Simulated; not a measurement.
Input:

Input:
```yaml
crystal:
  periodic: [false, false, false]
  atoms:
    - {symbol: S, position_ang: [-0.92033396, 0.01263961, 0.45810799]}
    - {symbol: S, position_ang: [0.82388438, 0.04083510, -0.47353801]}
    - {symbol: H, position_ang: [1.54319333, -0.85559544, 0.24688016]}
basis:
  gaussian:
    orbitals: def2-TZVPD
hamiltonian:
  xc: {name: SVWN5}
total_charge: -1
```

**Question.** Predict the final energy.

**Answer.** -794.32140 Eh (SVWN5/def2-TZVPD). The basis has 101 functions.

This state (charge -1, singlet) is run at the relaxed geometry of the species with charge 0 and multiplicity 2.
